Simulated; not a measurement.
All-electron atom: Bi2+ in [Hg] 6p1. All-electron calculation, scalar-relativistic Kohn-Sham, RPBE, spin-polarised, spherical densities, point nucleus; open shells are filled with parallel spins first (spin-orbit coupling, left out, can overturn this in heavy ions). Program: a radial shooting solver on a logarithmic mesh with Libxc functionals.

Unscreened Slater integrals over Kohn-Sham orbitals (hartree). They are taken over the spin-up orbitals.

integral,value
"F0(6p,6p)",0.34399
"F2(6p,6p)",0.18808
"F0(6p,6s)",0.37945
"G1(6p,6s)",0.23514
"F0(6p,5d)",0.42193
"F2(6p,5d)",0.13505
"G1(6p,5d)",0.051920
"G3(6p,5d)",0.044465
"F0(6p,5p)",0.43374
"F2(6p,5p)",0.10324
"G0(6p,5p)",0.017570
"G2(6p,5p)",0.023825
"F0(6s,6s)",0.43472
"F0(6s,5d)",0.51308
"G2(6s,5d)",0.10704
"F0(6s,5p)",0.53432
"G1(6s,5p)",0.041812
"F0(5d,5d)",0.73510
"F2(5d,5d)",0.38504
"F4(5d,5d)",0.25757
"F0(5d,5p)",0.81975
"F2(5d,5p)",0.41568
"G1(5d,5p)",0.50774
"G3(5d,5p)",0.31651
"F0(5p,5p)",0.94785
"F2(5p,5p)",0.51169

Derived for the open shells (J is the average intra-shell exchange parameter used in DFT+U). 6p: J = F2/5 = 0.03762 hartree.

The run behind this took 0.26 s of wall time on one thread (processor not recorded).
